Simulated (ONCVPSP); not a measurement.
Building the ONCV potential for indium (PBEsol, scalar-relativistic).

```
Element                 : In (Z = 49)
Generator               : ONCVPSP 4.0.1
Type                    : optimised norm-conserving Vanderbilt (ONCV)
Functional              : PBEsol
Relativity              : scalar-relativistic
Frozen core             : [Ar] 3d10
Valence charge          : 21
Reference configuration : 4s2 4p6 4d10 5s2 5p1
Partial waves           : 4s+5s: rc 1.35 bohr, ncon 4, nbas 7, qcut 7.8 1/bohr, 3 projectors, debl 1.4 Ha; 4p+5p: rc 1.40 bohr, ncon 3, nbas 6, qcut 9.1 1/bohr, 3 projectors, debl 0.4 Ha; 4d: rc 1.75 bohr, ncon 5, nbas 10, qcut 10.1 1/bohr, 2 projectors, debl 3.1 Ha
Local potential         : polynomial inside 1.30 bohr (lpopt 4, dvloc0 4 Ha)
Core correction         : Teter function, fcfact 3, rcfact 1.55
```

All-electron outer shells of the reference configuration (PBEsol, scalar-relativistic, ld1.x):

```tsv
shell	level (eV)	outermost node (bohr)	outermost maximum (bohr)
3p	-648.82	0.14	0.31
3d	-432.69	–	0.26
4s	-119.51	0.41	0.77
4p	-78.02	0.42	0.82
4d	-18.59	0.40	0.94
5s	-8.25	1.02	2.16
5p	-2.52	1.14	2.85
```

Problem. Estimate the cutoffs (Ha) at which the residual kinetic energy of the hardest occupied pseudo-wave falls to 1 and 0.1 mHa per electron.

Solution. 34 Ha and 41 Ha.

Problem. Does the potential have ghost states?

Solution. No bound ghost flagged; GHOST(+) flags only above 600 eV.

Its largest configuration-test error is -5.1 meV (4s2 4p6 4d10 5s1 5p0). 2 of 4 tests not solved or not reliable.

The ONCVPSP run behind this needed 4.7 s (wall time) on one thread (processor not recorded).
